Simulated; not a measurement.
Input:

Input:
```yaml
crystal:
  periodic: [false, false, false]
  atoms:
    - {symbol: C, position_ang: [2.55092980, 0.05999995, -0.38148346]}
    - {symbol: C, position_ang: [1.13582222, 0.45689305, -0.78758578]}
    - {symbol: C, position_ang: [0.02592254, -0.19855405, 0.07141675]}
    - {symbol: C, position_ang: [0.13510911, 0.19360314, 1.50349011]}
    - {symbol: C, position_ang: [-1.35786510, 0.14256627, -0.50509109]}
    - {symbol: C, position_ang: [-2.50329334, -0.61640794, 0.15748917]}
    - {symbol: H, position_ang: [2.77519043, 0.37633379, 0.63852734]}
    - {symbol: H, position_ang: [3.29141287, 0.51402166, -1.04251820]}
    - {symbol: H, position_ang: [2.68274392, -1.02401482, -0.42980507]}
    - {symbol: H, position_ang: [1.02399855, 1.54421612, -0.73133825]}
    - {symbol: H, position_ang: [0.96325388, 0.17958024, -1.83228496]}
    - {symbol: H, position_ang: [0.16729708, -1.28446569, -0.00426872]}
    - {symbol: H, position_ang: [0.70911065, -0.38378882, 2.21396004]}
    - {symbol: H, position_ang: [-0.26874901, 1.14236176, 1.83646442]}
    - {symbol: H, position_ang: [-1.35220231, -0.06811366, -1.57854039]}
    - {symbol: H, position_ang: [-1.52120972, 1.22120892, -0.40495286]}
    - {symbol: H, position_ang: [-2.37259314, -1.69559150, 0.04494076]}
    - {symbol: H, position_ang: [-2.55376718, -0.40122154, 1.22639780]}
    - {symbol: H, position_ang: [-3.46423730, -0.34912879, -0.28599590]}
basis:
  gaussian:
    orbitals: cc-pVTZ
hamiltonian:
  xc: pbe
magnetization: {spin_polarized: true, initial_magnetization: 1}
correlation: {method: rpa, electrons: outside_noble_gas}
```

Q: Predict the final energy.

A: -236.52505 Eh (RPA@PBE/cc-pVTZ). The basis has 362 functions.

It need not be the lowest isomer of its formula.
